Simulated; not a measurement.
Exchange energies: the exact (Fock) value of the Kohn-Sham orbitals and density-functional approximations, in hartree. Species: Rf2+ [Rn] 5f14 7s2; Mn [Ar] 3d5 4s2; Mg [Ne] 3s2; Og [Rn] 5f14 6d10 7s2 7p6; Al10+ [He] 2s1. All-electron calculation, non-relativistic Kohn-Sham, PBE, spin-polarised, spherical densities, point nucleus. Program: a radial shooting solver on a logarithmic mesh with Libxc functionals. Every spin shell is full or empty, so the densities are truly spherical. Functionals are evaluated on that one density, not self-consistently.

[
 {"functional": "exact", "Rf2+": "-527.453", "Mn": "-50.8762", "Mg": "-15.9554", "Og": "-645.760", "Al10+": "-8.99846"},
 {"functional": "LDA", "Rf2+": "-509.80", "Mn": "-47.613", "Mg": "-14.595", "Og": "-624.95", "Al10+": "-7.8090"},
 {"functional": "PBE", "Rf2+": "-525.85", "Mn": "-50.750", "Mg": "-15.896", "Og": "-643.45", "Al10+": "-8.8767"},
 {"functional": "PBEsol", "Rf2+": "-519.08", "Mn": "-49.474", "Mg": "-15.384", "Og": "-635.62", "Al10+": "-8.4941"},
 {"functional": "revPBE", "Rf2+": "-526.21", "Mn": "-50.888", "Mg": "-15.976", "Og": "-643.83", "Al10+": "-8.9934"},
 {"functional": "OPTX", "Rf2+": "-539.19", "Mn": "-51.199", "Mg": "-15.968", "Og": "-660.53", "Al10+": "-8.9790"},
 {"functional": "AM05", "Rf2+": "-510.61", "Mn": "-47.948", "Mg": "-14.786", "Og": "-625.82", "Al10+": "-8.0677"},
 {"functional": "B86b", "Rf2+": "-527.47", "Mn": "-51.028", "Mg": "-16.002", "Og": "-645.32", "Al10+": "-8.9574"},
 {"functional": "G96", "Rf2+": "-530.09", "Mn": "-51.087", "Mg": "-15.985", "Og": "-648.64", "Al10+": "-8.9848"},
 {"functional": "EV93", "Rf2+": "-524.58", "Mn": "-51.233", "Mg": "-16.263", "Og": "-641.66", "Al10+": "-9.3750"},
 {"functional": "APBE", "Rf2+": "-528.61", "Mn": "-51.250", "Mg": "-16.092", "Og": "-646.63", "Al10+": "-9.0158"},
 {"functional": "TPSS", "Rf2+": "-525.00", "Mn": "-51.009", "Mg": "-16.028", "Og": "-642.28", "Al10+": "-9.0298"},
 {"functional": "SCAN", "Rf2+": "-527.46", "Mn": "-51.080", "Mg": "-16.012", "Og": "-645.20", "Al10+": "-8.9802"},
 {"functional": "MS2", "Rf2+": "-523.98", "Mn": "-50.867", "Mg": "-16.013", "Og": "-641.14", "Al10+": "-9.0308"},
 {"functional": "Tao-Mo", "Rf2+": "-523.22", "Mn": "-50.755", "Mg": "-15.986", "Og": "-640.30", "Al10+": "-9.0390"},
 {"functional": "TASK", "Rf2+": "-518.85", "Mn": "-49.487", "Mg": "-15.490", "Og": "-635.39", "Al10+": "-8.8347"}
]

Cost: 5 timed runs behind this needed 0.06 to 0.34 s of wall time each (median 0.15 s), on one thread (processor not recorded).
